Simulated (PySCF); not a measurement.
PySCF job for Ga(H)3(SH2) (GaH₅S), SMILES S.[GaH3] (of its parts, which are bonded in the computed structure), neutral, multiplicity 1, PBE/def2-TZVPD. Geometry: B3LYP-D3(BJ)/def2-TZVP.

```python
import numpy as np
from pyscf import gto, scf, dft, lo
from pyscf.data import radii
from pyscf.prop.polarizability import rks as pol

mol = gto.M(
    atom='''
    Ga   -0.92055364   -0.00390840    0.00000000
    H    -1.07841194    0.77500539    1.35923343
    H    -1.07841194    0.77500535   -1.35923346
    H    -1.04266939   -1.57505754    0.00000002
    S     1.73958045    0.10831938   -0.00000000
    H     1.95168445   -0.79345137    0.97371435
    H     1.95168445   -0.79345139   -0.97371432
    ''',
    basis='def2-TZVPD',
    charge=0,
    spin=0,
    symmetry=True,
    max_memory=1600,
    verbose=4,
)
mf = dft.RKS(mol, xc='pbe').density_fit(auxbasis='def2-universal-jkfit')
mf.grids.level = 3
mf.conv_tol = 1e-10
mf.max_cycle = 100
mf.kernel()
mf.analyze()

# [left out here: the lines that compute and print the populations, bond orders and multipoles]
```

It prints:

```
PySCF version 2.14.0

[INPUT] verbose = 4
[INPUT] num. atoms = 7
[INPUT] num. electrons = 52
[INPUT] charge = 0
[INPUT] spin (= nelec alpha-beta = 2S) = 0
[INPUT] symmetry True subgroup None
[INPUT] Mole.unit = angstrom
[INPUT] Symbol           X                Y                Z      unit          X                Y                Z       unit  Magmom
[INPUT]  1 Ga    -0.920553640000  -0.003908400000   0.000000000000 AA   -1.739594262571  -0.007385805585   0.000000000000 Bohr   0.0
[INPUT]  2 H     -1.078411940000   0.775005390000   1.359233430000 AA   -2.037903216061   1.464547932162   2.568578922053 Bohr   0.0
[INPUT]  3 H     -1.078411940000   0.775005350000  -1.359233460000 AA   -2.037903216061   1.464547856573  -2.568578978745 Bohr   0.0
[INPUT]  4 H     -1.042669390000  -1.575057540000   0.000000020000 AA   -1.970359585567  -2.976427381031   0.000000037795 Bohr   0.0
[INPUT]  5 S      1.739580450000   0.108319380000   0.000000000000 AA    3.287330622148   0.204693962183   0.000000000000 Bohr   0.0
[INPUT]  6 H      1.951684450000  -0.793451370000   0.973714350000 AA    3.688149092072  -1.499405782461   1.840053445059 Bohr   0.0
[INPUT]  7 H      1.951684450000  -0.793451390000  -0.973714320000 AA    3.688149092072  -1.499405820255  -1.840053388367 Bohr   0.0

nuclear repulsion = 162.540640980419
point group symmetry = Cs
symmetry origin: [-3.63408859e-10  4.36090645e-09  7.26817730e-10]
symmetry axis x: [ 1.00000000e+00 -2.29484620e-09  8.74217766e-10]
symmetry axis y: [-2.29484619e-09 -1.00000000e+00 -1.02004613e-08]
symmetry axis z: [-8.74217790e-10 -1.02004613e-08  1.00000000e+00]
num. orbitals of irrep A' = 92
num. orbitals of irrep A" = 53
number of shells = 59
number of NR pGTOs = 233
number of NR cGTOs = 145
basis = def2-TZVPD
ecp = {}


[settings echo left out]
init E= -2324.91941406009
HOMO (A') = -0.296033064845542  LUMO (A') = -0.0635763294688445  gap/eV = 6.32547
cycle= 1 E= -2325.48382906979  delta_E= -0.564  |g|= 0.984  |ddm|= 1.89
[...]
MO #62 (A' #42), energy= 0.341816055333637 occ= 0
MO #63 (A" #21), energy= 0.342531081589668 occ= 0
MO #64 (A' #43), energy= 0.352950702162645 occ= 0
MO #65 (A" #22), energy= 0.357424524064143 occ= 0
MO #66 (A' #44), energy= 0.390594578225754 occ= 0
MO #67 (A' #45), energy= 0.401654412943909 occ= 0
MO #68 (A' #46), energy= 0.407234768359644 occ= 0
MO #69 (A" #23), energy= 0.419439388299596 occ= 0
MO #70 (A' #47), energy= 0.422575428967188 occ= 0
MO #71 (A' #48), energy= 0.439362368161373 occ= 0
MO #72 (A" #24), energy= 0.449441230897126 occ= 0
MO #73 (A" #25), energy= 0.483580223310897 occ= 0
MO #74 (A" #26), energy= 0.509102641359659 occ= 0
MO #75 (A' #49), energy= 0.51022712850765 occ= 0
MO #76 (A' #50), energy= 0.519477000728802 occ= 0
MO #77 (A' #51), energy= 0.551372364439814 occ= 0
MO #78 (A' #52), energy= 0.574409168220352 occ= 0
MO #79 (A" #27), energy= 0.582073042240943 occ= 0
MO #80 (A' #53), energy= 0.632879433243318 occ= 0
MO #81 (A' #54), energy= 0.654868799624328 occ= 0
MO #82 (A" #28), energy= 0.66146265360345 occ= 0
MO #83 (A" #29), energy= 0.669544668671039 occ= 0
MO #84 (A' #55), energy= 0.683375653316237 occ= 0
MO #85 (A' #56), energy= 0.883688411552836 occ= 0
MO #86 (A" #30), energy= 0.891741039822548 occ= 0
MO #87 (A' #57), energy= 0.903553610900069 occ= 0
MO #88 (A" #31), energy= 0.903696404219071 occ= 0
MO #89 (A' #58), energy= 0.961241782411522 occ= 0
MO #90 (A' #59), energy= 0.968308799018791 occ= 0
MO #91 (A" #32), energy= 0.985427654082415 occ= 0
MO #92 (A' #60), energy= 1.00378288599661 occ= 0
MO #93 (A" #33), energy= 1.01515981278961 occ= 0
MO #94 (A' #61), energy= 1.0922218715201 occ= 0
MO #95 (A" #34), energy= 1.09515462934398 occ= 0
MO #96 (A' #62), energy= 1.11298851699205 occ= 0
MO #97 (A' #63), energy= 1.23049936211042 occ= 0
MO #98 (A" #35), energy= 1.28925781621241 occ= 0
MO #99 (A" #36), energy= 1.33701317183906 occ= 0
MO #100 (A' #64), energy= 1.38921599272416 occ= 0
MO #101 (A' #65), energy= 1.43086919181387 occ= 0
MO #102 (A' #66), energy= 1.48550017241808 occ= 0
MO #103 (A" #37), energy= 1.48587796337297 occ= 0
MO #104 (A' #67), energy= 1.51730671865469 occ= 0
MO #105 (A" #38), energy= 1.57623751470257 occ= 0
MO #106 (A' #68), energy= 1.58489145233096 occ= 0
MO #107 (A" #39), energy= 1.67334135325113 occ= 0
MO #108 (A' #69), energy= 1.67396549478469 occ= 0
MO #109 (A' #70), energy= 1.70546676340889 occ= 0
MO #110 (A' #71), energy= 1.7169778670139 occ= 0
MO #111 (A" #40), energy= 1.7248250548366 occ= 0
MO #112 (A' #72), energy= 1.79762350044339 occ= 0
MO #113 (A' #73), energy= 1.88605390667833 occ= 0
MO #114 (A" #41), energy= 1.89134703259178 occ= 0
MO #115 (A' #74), energy= 1.91598674198244 occ= 0
MO #116 (A" #42), energy= 1.92179598903965 occ= 0
MO #117 (A' #75), energy= 2.02715287803874 occ= 0
MO #118 (A" #43), energy= 2.03963608337449 occ= 0
MO #119 (A' #76), energy= 2.10764129377164 occ= 0
MO #120 (A" #44), energy= 2.13240640114163 occ= 0
MO #121 (A" #45), energy= 2.14966039286595 occ= 0
MO #122 (A' #77), energy= 2.20975126691705 occ= 0
MO #123 (A' #78), energy= 2.33249894729206 occ= 0
MO #124 (A" #46), energy= 2.33617842101025 occ= 0
MO #125 (A' #79), energy= 2.37587307873856 occ= 0
MO #126 (A" #47), energy= 2.3876068197319 occ= 0
MO #127 (A' #80), energy= 2.39843278597705 occ= 0
MO #128 (A' #81), energy= 2.41732346826732 occ= 0
MO #129 (A" #48), energy= 2.41924137058912 occ= 0
MO #130 (A' #82), energy= 2.58518181632709 occ= 0
MO #131 (A' #83), energy= 2.67046789510471 occ= 0
MO #132 (A" #49), energy= 2.70044033005009 occ= 0
MO #133 (A' #84), energy= 2.76321978666663 occ= 0
MO #134 (A' #85), energy= 2.84606644634344 occ= 0
MO #135 (A' #86), energy= 2.91972040056394 occ= 0
MO #136 (A" #50), energy= 2.92941278807821 occ= 0
MO #137 (A" #51), energy= 3.00147809927449 occ= 0
MO #138 (A' #87), energy= 3.557526089335 occ= 0
MO #139 (A' #88), energy= 3.60289820123395 occ= 0
MO #140 (A" #52), energy= 3.60793962097102 occ= 0
MO #141 (A' #89), energy= 5.02121764157092 occ= 0
MO #142 (A' #90), energy= 8.81728551281366 occ= 0
MO #143 (A" #53), energy= 8.88117878868979 occ= 0
MO #144 (A' #91), energy= 8.94141090781494 occ= 0
MO #145 (A' #92), energy= 19.1889985465541 occ= 0
 ** Mulliken pop on meta-lowdin orthogonal AOs  **
 ** Mulliken pop  **
pop of  0 Ga 1s           1.99997
pop of  0 Ga 2s           1.99962
pop of  0 Ga 3s           1.99822
pop of  0 Ga 4s           1.14259
pop of  0 Ga 5s           0.00442
pop of  0 Ga 6s           0.00063
pop of  0 Ga 7s           0.00050
pop of  0 Ga 2px          1.99995
pop of  0 Ga 2py          1.99995
pop of  0 Ga 2pz          1.99995
pop of  0 Ga 3px          1.99983
pop of  0 Ga 3py          1.99988
pop of  0 Ga 3pz          1.99988
pop of  0 Ga 4px          0.25027
pop of  0 Ga 4py          0.81818
pop of  0 Ga 4pz          0.82432
pop of  0 Ga 5px          0.00248
pop of  0 Ga 5py          0.00610
pop of  0 Ga 5pz          0.00617
pop of  0 Ga 6px          0.00009
pop of  0 Ga 6py          0.00009
pop of  0 Ga 6pz          0.00011
pop of  0 Ga 3dxy         1.99830
pop of  0 Ga 3dyz         1.99671
pop of  0 Ga 3dz^2        1.99678
pop of  0 Ga 3dxz         1.99822
pop of  0 Ga 3dx2-y2      1.99687
pop of  0 Ga 4dxy         0.00074
pop of  0 Ga 4dyz         0.00190
pop of  0 Ga 4dz^2        0.00197
pop of  0 Ga 4dxz         0.00067
pop of  0 Ga 4dx2-y2      0.00170
pop of  0 Ga 5dxy         0.00090
pop of  0 Ga 5dyz         0.00093
pop of  0 Ga 5dz^2        0.00112
pop of  0 Ga 5dxz         0.00100
pop of  0 Ga 5dx2-y2      0.00094
pop of  0 Ga 6dxy         0.00043
pop of  0 Ga 6dyz         0.00024
pop of  0 Ga 6dz^2        0.00026
pop of  0 Ga 6dxz         0.00051
pop of  0 Ga 6dx2-y2      0.00036
pop of  0 Ga 7dxy         0.00029
pop of  0 Ga 7dyz         0.00020
pop of  0 Ga 7dz^2        0.00023
pop of  0 Ga 7dxz         0.00059
pop of  0 Ga 7dx2-y2      0.00022
pop of  0 Ga 4f-3         0.00011
pop of  0 Ga 4f-2         0.00001
pop of  0 Ga 4f-1         0.00099
pop of  0 Ga 4f+0         0.00000
pop of  0 Ga 4f+1         0.00014
pop of  0 Ga 4f+2         0.00001
pop of  0 Ga 4f+3         0.00028
pop of  1 H 1s            1.06454
pop of  1 H 2s            0.00129
pop of  1 H 3s            0.00033
pop of  1 H 2px           0.00025
pop of  1 H 2py           0.00051
pop of  1 H 2pz           0.00096
pop of  1 H 3px           0.00029
pop of  1 H 3py           0.00055
pop of  1 H 3pz           0.00036
pop of  2 H 1s            1.06454
pop of  2 H 2s            0.00129
pop of  2 H 3s            0.00033
pop of  2 H 2px           0.00025
pop of  2 H 2py           0.00051
pop of  2 H 2pz           0.00096
pop of  2 H 3px           0.00029
pop of  2 H 3py           0.00055
pop of  2 H 3pz           0.00036
pop of  3 H 1s            1.06985
pop of  3 H 2s            0.00125
pop of  3 H 3s            0.00043
pop of  3 H 2px           0.00019
pop of  3 H 2py           0.00118
pop of  3 H 2pz           0.00025
pop of  3 H 3px           0.00012
pop of  3 H 3py           0.00027
pop of  3 H 3pz           0.00067
pop of  4 S 1s            1.99999
pop of  4 S 2s            1.99960
pop of  4 S 3s            1.67518
pop of  4 S 4s            0.00223
pop of  4 S 5s            0.00057
pop of  4 S 6s            0.00017
pop of  4 S 2px           1.99987
pop of  4 S 2py           1.99984
pop of  4 S 2pz           1.99980
pop of  4 S 3px           1.73326
pop of  4 S 3py           1.45095
pop of  4 S 3pz           1.07692
pop of  4 S 4px           0.00225
pop of  4 S 4py           0.00363
pop of  4 S 4pz           0.01115
pop of  4 S 5px           0.00018
pop of  4 S 5py           0.00022
pop of  4 S 5pz           0.00063
pop of  4 S 6px           0.00019
pop of  4 S 6py           0.00011
pop of  4 S 6pz           0.00004
pop of  4 S 7px           0.00006
pop of  4 S 7py           0.00006
pop of  4 S 7pz           0.00007
pop of  4 S 3dxy          0.00506
pop of  4 S 3dyz          0.01413
pop of  4 S 3dz^2         0.00102
pop of  4 S 3dxz          0.00154
pop of  4 S 3dx2-y2       0.00748
pop of  4 S 4dxy          0.00036
pop of  4 S 4dyz          0.00107
pop of  4 S 4dz^2         0.00039
pop of  4 S 4dxz          0.00050
pop of  4 S 4dx2-y2       0.00023
pop of  4 S 5dxy          0.00013
pop of  4 S 5dyz          0.00006
pop of  4 S 5dz^2         0.00011
pop of  4 S 5dxz          0.00018
pop of  4 S 5dx2-y2       0.00008
pop of  4 S 4f-3          0.00022
pop of  4 S 4f-2          0.00004
pop of  4 S 4f-1          0.00074
pop of  4 S 4f+0          0.00003
pop of  4 S 4f+1          0.00012
pop of  4 S 4f+2          0.00007
pop of  4 S 4f+3          0.00020
pop of  5 H 1s            0.85336
pop of  5 H 2s            0.00769
pop of  5 H 3s            0.00179
pop of  5 H 2px           0.00117
pop of  5 H 2py           0.00157
pop of  5 H 2pz           0.00260
pop of  5 H 3px           0.00036
pop of  5 H 3py           0.00094
pop of  5 H 3pz           0.00056
pop of  6 H 1s            0.85336
pop of  6 H 2s            0.00769
pop of  6 H 3s            0.00179
pop of  6 H 2px           0.00117
pop of  6 H 2py           0.00157
pop of  6 H 2pz           0.00260
pop of  6 H 3px           0.00036
pop of  6 H 3py           0.00094
pop of  6 H 3pz           0.00056
 [note: PySCF takes these on meta-Lowdin orbitals]
 ** Mulliken atomic charges  **
charge of    0Ga =     -0.05683
charge of    1H =     -0.06909
charge of    2H =     -0.06909
charge of    3H =     -0.07421
charge of    4S =      0.00930
charge of    5H =      0.12996
charge of    6H =      0.12996
Dipole moment(X, Y, Z, Debye):  2.95163, -0.96138,  0.00000
Mulliken charges [ 0.3233 -0.1399 -0.1399 -0.136  -0.388   0.2403  0.2403] spin [0. 0. 0. 0. 0. 0. 0.]
lowdin charges [ 0.2742 -0.1603 -0.1603 -0.1607  0.4966 -0.1448 -0.1448] spin [0. 0. 0. 0. 0. 0. 0.]
meta_lowdin charges [-0.0568 -0.0691 -0.0691 -0.0742  0.0093  0.13    0.13  ] spin [0. 0. 0. 0. 0. 0. 0.]
IAO charges [ 0.1218 -0.1284 -0.1284 -0.1331  0.0111  0.1284  0.1284] spin [0. 0. 0. 0. 0. 0. 0.]
bond order Ga1-H2: Mayer 0.931, Wiberg (Lowdin) 0.915
bond order Ga1-H3: Mayer 0.931, Wiberg (Lowdin) 0.915
bond order H2-H3: Mayer 0.045, Wiberg (Lowdin) 0.135
bond order Ga1-H4: Mayer 0.937, Wiberg (Lowdin) 0.916
bond order H2-H4: Mayer 0.045, Wiberg (Lowdin) 0.136
bond order H3-H4: Mayer 0.045, Wiberg (Lowdin) 0.136
bond order Ga1-S5: Mayer 0.313, Wiberg (Lowdin) 0.822
bond order H2-S5: Mayer 0.030, Wiberg (Lowdin) 0.141
bond order H3-S5: Mayer 0.030, Wiberg (Lowdin) 0.141
bond order H4-S5: Mayer 0.034, Wiberg (Lowdin) 0.137
bond order S5-H6: Mayer 0.911, Wiberg (Lowdin) 1.328
bond order S5-H7: Mayer 0.911, Wiberg (Lowdin) 1.328
bond order H6-H7: Mayer 0.009, Wiberg (Lowdin) 0.166
dipole / D [ 2.9516 -0.9614  0.    ] traceless quadrupole (Buckingham) / D A [[ 4.2    -3.8269  0.    ]
 [-3.8269 -3.1716 -0.    ]
 [ 0.     -0.     -1.0284]]
ESP charges [ 0.4551 -0.1974 -0.1974 -0.2378 -0.1567  0.1672  0.1672]
Isotropic polarizability 62.9402878301
Polarizability anisotropy 13.622888309
```

The calculation finished and met its thresholds.

Cost: roughly 26 core-seconds.
